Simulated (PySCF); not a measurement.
Members of one series of related molecules.

All values: PBE0/pcSseg-1 (PySCF) at GFN2-xTB geometries, gas phase, one conformer each.

(1) Rank by HOMO energy, highest first.
A. `CC1=C(N([SiH3])[SiH3])SC=C1`
B. `CCc1ccoc1N([SiH3])[SiH3]`
C. `[SiH3]N1[SiH2]Cc2ccoc21`
D. `c1c(C=O)c(oc1)N([SiH3])[SiH3]`
E. `[SiH3]c1ccoc1N([SiH3])[SiH3]`

(2) Rank by LUMO energy, highest first.
A. `Cc1ccoc1N([SiH3])[SiH3]`
B. `Cc1ncoc1N([SiH3])[SiH3]`
C. `O=Cc1ccoc1N([SiH3])[SiH3]`
D. `CC1=C(N([SiH3])[SiH3])SC=C1`
E. `CC1=C(N[SiH3])OC=C1`

Results:

(1) C (-5.28 eV), B (-5.59 eV), E (-5.85 eV), A (-6.08 eV), D (-6.34 eV).

(2) E (0.49 eV), A (0.19 eV), B (-0.01 eV), D (-0.17 eV), C (-1.68 eV).

All values together:

| SMILES | change | formula | μ (D) | HOMO (eV) | LUMO (eV) | lowest IAO charge (e) | highest IAO charge (e) | lowest Hirshfeld charge (e) | highest Hirshfeld charge (e) |
| --- | --- | --- | --- | --- | --- | --- | --- | --- | --- |
| Cc1ccoc1N([SiH3])[SiH3] | parent | C5H11NOSi2 | 0.64 | -5.54 | 0.19 | -0.734 (N) | +0.750 (Si) | -0.248 (N) | +0.361 (Si) |
| Cc1ncoc1N([SiH3])[SiH3] | ring CH replaced by N | C4H10N2OSi2 | 2.00 | -5.88 | -0.01 | -0.727 (N) | +0.751 (Si) | -0.245 (N) | +0.365 (Si) |
| [SiH3]c1ccoc1N([SiH3])[SiH3] | C replaced by Si | C4H11NOSi3 | 0.60 | -5.85 | 0.00 | -0.729 (N) | +0.750 (Si) | -0.243 (N) | +0.363 (Si) |
| CCc1ccoc1N([SiH3])[SiH3] | CH2 inserted into a C-C bond | C6H13NOSi2 | 0.56 | -5.59 | 0.18 | -0.732 (N) | +0.749 (Si) | -0.246 (N) | +0.359 (Si) |
| Cc1ccoc1N[SiH3] | terminal Si group replaced by H | C5H9NOSi | 1.30 | -5.29 | 0.49 | -0.626 (N) | +0.758 (Si) | -0.220 (N) | +0.349 (Si) |
| [SiH3]N1[SiH2]Cc2ccoc21 | ring closed by a new Si-C bond | C5H9NOSi2 | 1.23 | -5.28 | 0.07 | -0.735 (N) | +0.909 (Si) | -0.251 (N) | +0.405 (Si) |
| O=Cc1ccoc1N([SiH3])[SiH3] | CH2 replaced by C=O | C5H9NO2Si2 | 3.77 | -6.34 | -1.68 | -0.647 (N) | +0.790 (Si) | -0.204 (N) | +0.357 (Si) |
| Cc1ccsc1N([SiH3])[SiH3] | O replaced by S | C5H11NSSi2 | 0.85 | -6.08 | -0.17 | -0.747 (N) | +0.747 (Si) | -0.253 (N) | +0.354 (Si) |

Conformers: `[CH3:1][CH2:2][c:3]1[cH:4][cH:5][o:6][c:7]1[N:8]([SiH3:9])[SiH3:10]` with C1–C2–C3–C4 96°; `[CH3:1][c:2]1[cH:3][cH:4][o:5][c:6]1[NH:7][SiH3:8]` with O5–C6–N7–Si8 1°; `[O:1]=[CH:2][c:3]1[cH:4][cH:5][o:6][c:7]1[N:8]([SiH3:9])[SiH3:10]` with O1–C2–C3–C4 -176°.

Question: Give the shifts from the parent, `Cc1ccoc1N([SiH3])[SiH3]`.

Answer: 
```tsv
SMILES	change in μ (D)	change in HOMO (eV)	change in LUMO (eV)
Cc1ncoc1N([SiH3])[SiH3]	+1.36	-0.34	-0.20
[SiH3]c1ccoc1N([SiH3])[SiH3]	-0.04	-0.31	-0.19
CCc1ccoc1N([SiH3])[SiH3]	-0.08	-0.05	-0.01
Cc1ccoc1N[SiH3]	+0.66	+0.25	+0.30
[SiH3]N1[SiH2]Cc2ccoc21	+0.59	+0.26	-0.12
O=Cc1ccoc1N([SiH3])[SiH3]	+3.13	-0.80	-1.87
Cc1ccsc1N([SiH3])[SiH3]	+0.21	-0.54	-0.36
```

Cost: 8 timed runs behind this (PBE0/pcSseg-1 NMR shielding; inputs of 17 to 23 atoms) took 55 s to 2.4 min of wall time each (median 1.8 min), on one thread of Arm Neoverse N1. The hosts were shared with other jobs, which can slow a run.
